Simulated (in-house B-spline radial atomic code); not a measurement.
**Ionising neutral seaborgium with different functionals**

Computed with a radial B-spline atomic code at the basis-set limit: four-component Dirac-Coulomb Hamiltonian, Fermi nucleus of rms radius 5.96664 fm, spin-restricted, spherical fractional occupations for the functionals, and exact exchange of hybrids averaged over the configuration. The ionisation energy is the difference of two self-consistent energies, [Rn] 5f14 6d4 7s2 → [Rn] 5f14 6d3 7s2, without Breit or QED terms; ε is the level of the shell that loses the electron (mean over j). The electron is taken from both j subshells in proportion to 2j + 1, so the result is a j average, not the step between ground levels.

```tsv
method	rung	ΔSCF (eV)	-ε(6d) (eV)
PBE0	global hybrid	7.55	4.85
B3LYP	global hybrid	7.61	4.66
B97-1	global hybrid	7.48	4.59
wB97X	range-separated hybrid	7.25	6.97
```

Task: Among the functionals, which spreads more, the ΔSCF values or the orbital energies?

Result: The orbital energies: ΔSCF values span about 0.36 eV and the orbital energies 2.38 eV; here energy differences depend much less on the functional than eigenvalues do.

Task: How do they compare with the NIST value?

Result: NIST lists 7.8 eV ± 0.5 (semi-empirical, ground level to ground level). Errors run from -0.55 to -0.19 eV; all lie within about twice that uncertainty, so the table can't rank the methods.

Timing: 4 timed runs behind this took 6.8 to 35 s of wall time each, on one thread (processor not recorded).
